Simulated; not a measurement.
Reactions of C₂H₇FSn (`C[CH2][SnH2][F]`).

Program: an electronic-structure code. Geometries: PBE0-D4/def2-TZVP. ΔE: electronic, gas phase. CBS: MP2 limit from def2 TZ/QZ plus the TZ coupled-cluster correction, frozen cores. This one scheme is used for every species. DFT in def2-TZVPP. Elements past krypton have def2 core potentials. For Ga, Ge, Sn outer-core shells are correlated without core-valence functions, which leaves a few kJ/mol of doubt a bond. Scalar relativity is left out up to krypton. Each species was taken in one conformer, which may not be the lowest.

| reaction | ωB97M-V (kJ/mol) | PBE-D4 (kJ/mol) | MP2/CBS(def2) (kJ/mol) |
| --- | --- | --- | --- |
| `C[CH2][SnH2][F]` + silanol → `CCO[SiH3]` + `[F][SnH3]` | 60 | 62 | 81 |
| `C[CH2][SnH2][F]` + H₂S → `[F][SnH2][SH]` + ethane | -83 | -85 | -82 |
| `C[CH2][SnH2][F]` + `[NH2][GeH3]` → `CC[NH][GeH3]` + `[F][SnH3]` | 53 | 53 | 66 |
| `C[CH2][SnH2][F]` + H₂ → `[CH3][SnH2][F]` + CH₄ | -81 | -76 | -75 |
| `C[CH2][SnH2][F]` + `CCF` → `C[CH](F)[SnH2][F]` + ethane | 17 | 13 | 22 |
| `C[CH2][SnH2][F]` + `[SH][GaH2]` → `C[S][GaH2]` + `[CH3][SnH2][F]` | 7 | 4 | 5 |
| `C[CH2][SnH2][F]` + NH₃ → `[NH2][SnH2][F]` + ethane | -25 | -22 | -21 |
| `C[CH2][SnH2][F]` + `O[SiH2][SiH](O)F` → `CO[SiH2][SiH](O)F` + `[CH3][SnH2][F]` | 43 | 45 | 52 |

(1) Give the CCSD(T)/CBS values in the same order. (An estimate is asked.)

Largest T1 diagnostic: 0.014, for `[F][SnH3]`.

Results:

(1) Computed: 71, -80, 60, -78, 20, 7, -22, 47 kJ/mol.

Wall times of runs on species here (2 to 13 atoms): PBE-D4/def2-TZVPP single point (20 runs), 0.1 to 5.5 s each on 2 to 4 threads, plus one NVIDIA H100 GPU for one of the runs; PBE0-D4/def2-TZVP vibrational analysis (16 runs), 0.15 s to 2.3 min each on 2 to 4 threads, plus one NVIDIA H100 GPU for one of the runs. They ran on AMD EPYC 7R13 or Arm Neoverse V1 (where recorded). Some hosts and some GPUs were shared with other jobs. The program was a development build.
